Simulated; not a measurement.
Species: Hg2+. Configuration: [Xe] 4f14 5d10.

All-electron calculation, scalar-relativistic Kohn-Sham, exchange-only LDA, spin-polarised, spherical densities, finite nucleus; Fermi nuclear charge, rms radius 5.4648 fm. Program: a radial shooting solver on a logarithmic mesh with Libxc functionals.

Energy parts (hartree):
part                   energy
total             -19597.8449
kinetic            21987.1704
electron-nucleus  -48779.3057
Hartree             7544.9446
exchange            -350.6541

Orbitals (lengths in bohr, moments of r in powers of bohr; <r^-3> diverges for s and p1/2; r(max) is where P^2 peaks; r(90%) holds 90 % of the orbital's charge):
\begin{tabular}{lrrrrrr}
orbital & occ. & eigenvalue (hartree) & r(max) & <r^4> & <r^-3> & r(90%) \\ \hline
1s & 2 & -3053.348 & 0.01024 & 4.004e-07 & - & 0.0304 \\
2s & 2 & -541.7600 & 0.05920 & 0.00005838 & - & 0.109 \\
2p & 6 & -467.6318 & 0.04907 & 0.00004764 & 26760 & 0.103 \\
3s & 2 & -129.0354 & 0.1669 & 0.002107 & - & 0.265 \\
3p & 6 & -107.6075 & 0.1665 & 0.002324 & 6147 & 0.273 \\
3d & 10 & -84.97007 & 0.1355 & 0.001784 & 758.7 & 0.256 \\
4s & 2 & -28.84260 & 0.3759 & 0.04687 & - & 0.573 \\
4p & 6 & -21.81203 & 0.3959 & 0.06276 & 1493 & 0.617 \\
4d & 10 & -13.45339 & 0.4029 & 0.08603 & 161.6 & 0.670 \\
4f & 14 & -4.18057 & 0.3660 & 0.1601 & 31.72 & 0.772 \\
5s & 2 & -5.00143 & 0.8269 & 1.205 & - & 1.29 \\
5p & 6 & -3.10376 & 0.9274 & 2.251 & 262.0 & 1.51 \\
5d & 10 & -1.01175 & 1.162 & 10.84 & 16.11 & 2.23 \\
5f & 0 & -0.13765 & 6.472 & 6473 & 0.01605 & 11.2 \\
6s & 0 & -0.82883 & 2.089 & 60.69 & - & 3.45 \\
6p & 0 & -0.51819 & 2.646 & 169.2 & 23.96 & 4.46 \\
6d & 0 & -0.23715 & 4.432 & 1386 & 1.122 & 7.59 \\
\end{tabular}

The highest occupied level is 5d at -27.531 eV. The density falls to 0.001 e/bohr^3 at r = 3.47 bohr. The electron density at the nucleus is 2.49e+06 e/bohr^3 (large components only).

Time and hardware: the calculation behind this took 9.7 s on one thread (processor not recorded).
